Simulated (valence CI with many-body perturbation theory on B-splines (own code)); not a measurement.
Values are calculated unless marked as measured or tabulated.
# Bk XXXV: what the settings do

Method: configuration interaction combined with many-body perturbation theory (CI+MBPT): three valence electrons over a frozen Dirac-Fock core [Kr] 4d10 4f14, radial functions for each j: 6 s, 6 p, 5 d, 3 f, 1 g, with the one-electron correlation potential Σ1 (screened to all orders), the two-electron term Σ2, the three-electron term Σ3, Breit, model QED; selected single and double excitations, second order for the rest, scaled by the run's own slope (own B-spline code, finite nucleus).

No measured spectrum was set against this ion. As an estimate, large intervals hold to a few tenths of a per cent, small ones and those within an open d or f shell to about a per cent. The list stops below the first excitations out of the core.

The reference run has the lowest level (5s^2 5p1/2) J=1/2 and an ionisation energy of 1240.95 eV. Its largest variational space holds 1886 state functions.

Levels are named by their leading jj configuration (3d3/2^4 stands for four electrons in 3d with j = 3/2), which in mixed levels can hold well under half, so a name can repeat and another be missing. Letters in brackets count levels of one name in rising energy.

Changed runs:
A. shift of the energy in Σ1 (hartree) 0 → -11.408
B. lowest core n in screening and Σ2 2 → 4
C. scale of Σ2 1 → 0
D. Davidson tolerance 2e-05 → 0.03 (bad on purpose)

Excitation energies of the reference run in cm⁻¹, and shifts in cm⁻¹:

| Level | Reference | A | B | C | D |
| --- | --- | --- | --- | --- | --- |
| (5s 5p1/2^2) J=1/2 | 628315 | -14 | -15 | -1445 | 0 |
| (5s^2 5p3/2) J=3/2 | 826690 | -1442 | +154 | -2267 | 0 |
| (5s 5p1/2 5p3/2) J=3/2 [a] | 1380420 | -1436 | -50 | -9419 | 0 |
| (5s 5p1/2 5p3/2) J=5/2 | 1427890 | -1464 | +61 | -5997 | 0 |
| (5s 5p1/2 5p3/2) J=3/2 [b] | 1488600 | -1497 | +257 | +413 | 0 |
| (5s 5p1/2 5p3/2) J=1/2 | 1494980 | -1448 | +388 | +4786 | 0 |
| Ionisation energy (eV) | 1240.95 | -0.62 | +0.07 | -0.36 | 0 |

No effect on these energies: D.

Run times: 5 timed runs behind this took 55 s to 1.8 min of wall time each (median 1.8 min), on one thread of Arm Neoverse N1. The hosts were shared with other jobs.
